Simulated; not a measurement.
The numbers below are computed, except where a source is named.
Species: the einsteinium ion Es89+. Configuration: [Ne].

Code: a radial shooting solver on a logarithmic mesh with Libxc functionals. Model: scalar-relativistic Kohn-Sham, SCAN, spin-polarised, spherical densities, finite nucleus; meta-GGA in the generalised Kohn-Sham scheme; Fermi nuclear charge, rms radius 5.85 fm (estimated from 0.836 A^(1/3) + 0.57 fm).

Energy parts (eV):
| part | energy |
|---|---|
| total | -585250.44 |
| kinetic | 764207.46 |
| electron-nucleus | -1375867.43 |
| Hartree | 31984.17 |
| exchange-correlation | -5574.63 |

Orbitals (lengths in bohr, moments of r in powers of bohr; <r^-3> diverges for s and p1/2):
orbital  occ.  eigenvalue (eV)  <r^-3>
1s          2        -148901.6       -
2s          2        -36050.61       -
2p          6        -30908.60   67580

The highest occupied level is 2p at -30909 eV. For comparison, the ionisation energy in NIST's Atomic Spectra Database is 29700 eV (theoretical). In exact Kohn-Sham theory the highest level is minus the ionisation energy, but local and semilocal functionals leave it too shallow, through self-interaction and a potential that decays too fast; potentials with the right tail come closer.

Beside tabulated values, note that scalar-relativistic runs lack spin-orbit coupling.

Cost: the calculation behind this took 0.12 s of wall time on one thread (processor not recorded).
